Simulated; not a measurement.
Total energies of CH8AlBSi2, SMILES `C[Si]1([SiH3])[BH][AlH]1`.

Cartesian coordinates in Å:
```
C -1.766 -0.669 1.377
Si -0.356 -0.551 0.137
Si 1.138 1.169 0.535
B 0.337 -1.565 -1.275
Al 0.923 0.194 -2.062
H -1.391 -0.949 2.365
H -2.290 0.285 1.468
H -2.477 -1.429 1.049
H 0.633 2.536 0.839
H 1.836 1.331 -0.840
H 2.324 0.919 1.396
H -0.036 -2.567 -1.802
H 1.123 1.295 -3.186
```

Charge 0, multiplicity 1. Geometry: relaxed with PBE0-D4/def2-TZVP. Basis def2-TZVPP.

RPA on PBE orbitals: Hartree–Fock energy of these orbitals -886.89101 Eh, correlation -1.14650 Eh (frozen core).

```tsv
functional	energy without D4 (Eh)	D4 term (kJ/mol)
LDA (SPW92)	-885.10472	–
revPBE	-888.98483	-84.0
BLYP	-889.11553	-69.5
B97M-V	-888.99183	–
PBE0	-888.72717	-28.2
B3LYP	-889.24108	-53.3
r2SCANh	-889.04216	-8.7
HSE06 (plane-wave form)	-888.70314	-26.8
BHLYP	-889.11977	-46.9
CAM-B3LYP	-889.12685	-29.4
LC-ωPBE	-888.84703	–
ωB97X-V	-889.01628	–
ωB97M-V	-889.05653	–
B2PLYP	-888.73505	–
```

Give the same for PBE, r2SCAN, r2SCAN0, PBE-QIDH. (Best estimate.)

Computed: 
```json
{"functional": "PBE", "energy without D4 (Eh)": "-888.63294", "D4 term (kJ/mol)": "-32.8"}
{"functional": "r2SCAN", "energy without D4 (Eh)": "-889.05002", "D4 term (kJ/mol)": "-8.0"}
{"functional": "r2SCAN0", "energy without D4 (Eh)": "-889.03158", "D4 term (kJ/mol)": "-9.7"}
{"functional": "PBE-QIDH", "energy without D4 (Eh)": "-888.45183", "D4 term (kJ/mol)": "–"}
```

B3LYP takes the VWN-RPA correlation (the form of Gaussian; ORCA's B3LYP/G). HSE06 is the plane-wave form, built on full-range PBE exchange. The double hybrids freeze the cores in their second-order part.

LC-ωPBE has ω = 0.4 bohr⁻¹.

Wall-clock times of runs on this molecule (13 atoms): LC-wPBE/def2-TZVPP single point, 2.6 s; PBE0-D4/def2-TZVPP single point, 5.5 s; B97M-V/def2-TZVPP single point, 6.5 s; wB97M-V/def2-TZVPP single point, 19 s; PBE0-D4/def2-TZVP relaxation, 44 s; PBE0-D4/def2-TZVP vibrational analysis, 2.6 min. They ran on 4 threads of Arm Neoverse V1 (where recorded). Some hosts were shared, and the program was a development build.
